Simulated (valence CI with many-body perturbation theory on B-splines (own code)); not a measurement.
## Forbidden lines of Bk90+

Calculated by configuration interaction combined with many-body perturbation theory (CI+MBPT): five valence electrons over a frozen Dirac-Fock core [He], radial functions for each j: 9 s, 9 p, 8 d, 6 f, 3 g, 1 h, with the one-electron correlation potential Σ1 (screened to all orders), the two-electron term Σ2, the three-electron term Σ3, Breit, model QED; selected single and double excitations, second order for the rest (own B-spline code, finite nucleus).

No measured spectrum was set against this ion. As an estimate, large intervals hold to a few tenths of a per cent, small ones and those within an open d or f shell to about a per cent. Among the levels kept, up to 1500 cm⁻¹ of a level comes from second order outside the variational space, and about a tenth of that is noise between levels of different J, which matters for small intervals.

Lines 1 to 50 of 76 in falling wavelength, among levels below 1673.6 Ry, chosen from the decays that carry over 1 % of a level's rate. Wavelengths and rates use the calculated energies. Electric multipoles are in the length gauge, E1 and E2 with the static RPA response of the core. S is in atomic units (e²a₀⁴ for E2 and M2, e²a₀⁶ for E3), for M1 in squared Bohr magnetons. Weak lines are less certain than strong ones. Lines between different terms over intervals too small for the method are left out, as are lines whose strength nearly cancels. The highest levels of a list are the least certain.

Levels are named by their leading jj configuration (3d3/2^4 stands for four electrons in 3d with j = 3/2), which in mixed levels can hold well under half, so a name can repeat and another be missing. Letters in brackets count levels of one name in rising energy.

```
λ vac (nm)                               Upper                       Lower  Type   A (s⁻¹)  S (a.u.)
    0.2409          (2s^2 2p1/2 2p3/2^2) J=3/2  (2s^2 2p1/2^2 2p3/2) J=3/2    M1  1.15e+12  2.39e+00
    0.2404  (2s^2 2p1/2 2p3/2 3d5/2) J=7/2 [a]  (2s^2 2p1/2^2 3d5/2) J=5/2    M1  4.30e+11  1.77e+00
    0.2400          (2s^2 2p1/2 2p3/2^2) J=5/2  (2s^2 2p1/2^2 2p3/2) J=3/2    M1  1.90e+11  5.85e-01
    0.2400          (2s^2 2p1/2 2p3/2^2) J=5/2  (2s^2 2p1/2^2 2p3/2) J=3/2    E2  2.40e+10  1.03e-05
    0.2400  (2s^2 2p1/2 2p3/2 3p3/2) J=5/2 [a]  (2s^2 2p1/2^2 3p3/2) J=3/2    M1  7.31e+11  2.25e+00
    0.2398                (2s^2 2p3/2^3) J=3/2  (2s^2 2p1/2 2p3/2^2) J=1/2    M1  2.89e+11  5.92e-01
    0.2397  (2s^2 2p1/2 2p3/2 3p3/2) J=1/2 [a]  (2s^2 2p1/2^2 3p3/2) J=3/2    M1  5.66e+11  5.79e-01
    0.2394      (2s^2 2p1/2 2p3/2 3p1/2) J=1/2  (2s^2 2p1/2^2 3p1/2) J=1/2    M1  7.80e+11  7.94e-01
    0.2392  (2s^2 2p1/2 2p3/2 3p1/2) J=3/2 [a]  (2s^2 2p1/2^2 3p1/2) J=1/2    M1  5.51e+11  1.12e+00
    0.2377  (2s^2 2p1/2 2p3/2 3p3/2) J=3/2 [b]  (2s^2 2p1/2^2 3p3/2) J=3/2    M1  4.46e+11  8.88e-01
    0.2361          (2s^2 2p1/2 2p3/2^2) J=1/2  (2s^2 2p1/2^2 2p3/2) J=3/2    M1  5.99e+11  5.84e-01
    0.2361          (2s^2 2p1/2 2p3/2^2) J=1/2  (2s^2 2p1/2^2 2p3/2) J=3/2    E2  1.87e+10  2.45e-06
    0.2359                (2s^2 2p3/2^3) J=3/2  (2s^2 2p1/2 2p3/2^2) J=5/2    M1  3.04e+11  5.91e-01
    0.2359                (2s^2 2p3/2^3) J=3/2  (2s^2 2p1/2 2p3/2^2) J=5/2    E2  3.95e+10  1.03e-05
    0.2352  (2s^2 2p1/2 2p3/2 3p1/2) J=3/2 [b]  (2s^2 2p1/2^2 3p1/2) J=1/2    M1  2.33e+11  4.50e-01
    0.2350                (2s^2 2p3/2^3) J=3/2  (2s^2 2p1/2 2p3/2^2) J=3/2    M1  1.20e+12  2.31e+00
   0.08279      (2s^2 2p1/2 2p3/2 3p1/2) J=1/2  (2s^2 2p1/2 2p3/2^2) J=1/2    M1  3.45e+11  1.45e-02
   0.08277  (2s^2 2p1/2 2p3/2 3p1/2) J=3/2 [a]  (2s^2 2p1/2 2p3/2^2) J=1/2    E2  1.22e+12  1.70e-06
   0.08277  (2s^2 2p1/2 2p3/2 3p1/2) J=3/2 [a]  (2s^2 2p1/2 2p3/2^2) J=1/2    M1  1.87e+11  1.57e-02
   0.08271      (2s^2 2p1/2 2p3/2 3p1/2) J=5/2  (2s^2 2p1/2 2p3/2^2) J=1/2    E2  2.66e+12  5.52e-06
   0.08238          (2s^2 2p1/2^2 3p1/2) J=1/2  (2s^2 2p1/2^2 2p3/2) J=3/2    E2  1.36e+13  9.24e-06
   0.08238          (2s^2 2p1/2^2 3p1/2) J=1/2  (2s^2 2p1/2^2 2p3/2) J=3/2    M1  1.04e+12  4.31e-02
   0.08232      (2s^2 2p1/2 2p3/2 3p1/2) J=1/2  (2s^2 2p1/2 2p3/2^2) J=5/2    E2  2.77e+12  1.87e-06
   0.08229  (2s^2 2p1/2 2p3/2 3p1/2) J=3/2 [a]  (2s^2 2p1/2 2p3/2^2) J=5/2    M1  6.57e+11  5.43e-02
   0.08229  (2s^2 2p1/2 2p3/2 3p1/2) J=3/2 [a]  (2s^2 2p1/2 2p3/2^2) J=5/2    E2  2.17e+11  2.92e-07
   0.08228  (2s^2 2p1/2 2p3/2 3p1/2) J=3/2 [b]  (2s^2 2p1/2 2p3/2^2) J=1/2    E2  1.43e+12  1.93e-06
   0.08224      (2s^2 2p1/2 2p3/2 3p1/2) J=5/2  (2s^2 2p1/2 2p3/2^2) J=5/2    E2  7.69e+12  1.55e-05
   0.08224      (2s^2 2p1/2 2p3/2 3p1/2) J=5/2  (2s^2 2p1/2 2p3/2^2) J=5/2    M1  4.95e+11  6.12e-02
   0.08221      (2s^2 2p1/2 2p3/2 3p1/2) J=1/2  (2s^2 2p1/2 2p3/2^2) J=3/2    E2  4.16e+12  2.79e-06
   0.08221      (2s^2 2p1/2 2p3/2 3p1/2) J=1/2  (2s^2 2p1/2 2p3/2^2) J=3/2    M1  8.85e+11  3.64e-02
   0.08219  (2s^2 2p1/2 2p3/2 3p1/2) J=3/2 [a]  (2s^2 2p1/2 2p3/2^2) J=3/2    E2  7.96e+12  1.07e-05
   0.08213      (2s^2 2p1/2 2p3/2 3p1/2) J=5/2  (2s^2 2p1/2 2p3/2^2) J=3/2    E2  1.93e+12  3.86e-06
   0.08182  (2s^2 2p1/2 2p3/2 3p1/2) J=3/2 [b]  (2s^2 2p1/2 2p3/2^2) J=5/2    E2  7.51e+12  9.83e-06
   0.08171  (2s^2 2p1/2 2p3/2 3p1/2) J=3/2 [b]  (2s^2 2p1/2 2p3/2^2) J=3/2    E2  8.62e+11  1.12e-06
   0.08171  (2s^2 2p1/2 2p3/2 3p1/2) J=3/2 [b]  (2s^2 2p1/2 2p3/2^2) J=3/2    M1  4.87e+11  3.94e-02
   0.07501  (2s^2 2p1/2 2p3/2 3d5/2) J=7/2 [a]  (2s 2p1/2^2 2p3/2^2) J=5/2    E2  1.91e+12  3.24e-06
   0.07493  (2s^2 2p1/2 2p3/2 3p3/2) J=3/2 [b]  (2s^2 2p1/2 2p3/2^2) J=1/2    E2  2.84e+12  2.40e-06
   0.07489  (2s^2 2p1/2 2p3/2 3p3/2) J=5/2 [b]  (2s^2 2p1/2 2p3/2^2) J=1/2    E2  2.93e+12  3.70e-06
   0.07487      (2s 2p1/2^2 2p3/2 3p3/2) J=7/2  (2s 2p1/2^2 2p3/2^2) J=5/2    E2  3.21e+12  5.39e-06
   0.07484  (2s 2p1/2^2 2p3/2 3p3/2) J=1/2 [b]  (2s 2p1/2^2 2p3/2^2) J=3/2    E2  8.97e+12  3.76e-06
   0.07476          (2s^2 2p1/2^2 3p3/2) J=3/2  (2s^2 2p1/2^2 2p3/2) J=3/2    E2  7.34e+12  6.12e-06
   0.07476  (2s^2 2p1/2 2p3/2 3p3/2) J=5/2 [a]  (2s^2 2p1/2 2p3/2^2) J=5/2    E2  1.16e+12  1.45e-06
   0.07474  (2s^2 2p1/2 2p3/2 3p3/2) J=1/2 [a]  (2s^2 2p1/2 2p3/2^2) J=5/2    E2  1.59e+12  6.61e-07
   0.07472  (2s^2 2p1/2 2p3/2 3p3/2) J=3/2 [a]  (2s^2 2p1/2 2p3/2^2) J=5/2    E2  3.92e+12  3.26e-06
   0.07470      (2s^2 2p1/2 2p3/2 3p3/2) J=7/2  (2s^2 2p1/2 2p3/2^2) J=5/2    E2  5.27e+12  8.75e-06
   0.07467  (2s^2 2p1/2 2p3/2 3p3/2) J=5/2 [a]  (2s^2 2p1/2 2p3/2^2) J=3/2    E2  4.65e+12  5.79e-06
   0.07465  (2s^2 2p1/2 2p3/2 3p3/2) J=1/2 [a]  (2s^2 2p1/2 2p3/2^2) J=3/2    E2  4.36e+12  1.81e-06
   0.07463  (2s^2 2p1/2 2p3/2 3p3/2) J=3/2 [a]  (2s^2 2p1/2 2p3/2^2) J=3/2    E2  1.72e+12  1.42e-06
   0.07461      (2s^2 2p1/2 2p3/2 3p3/2) J=7/2  (2s^2 2p1/2 2p3/2^2) J=3/2    E2  5.92e+11  9.79e-07
   0.07434  (2s^2 2p1/2 2p3/2 3p3/2) J=1/2 [b]  (2s^2 2p1/2 2p3/2^2) J=5/2    E2  9.61e+12  3.90e-06
```

Cost: the calculation behind this took 2.8 min of wall time on one thread of Arm Neoverse V1. The host was shared with other jobs, which can slow a run.
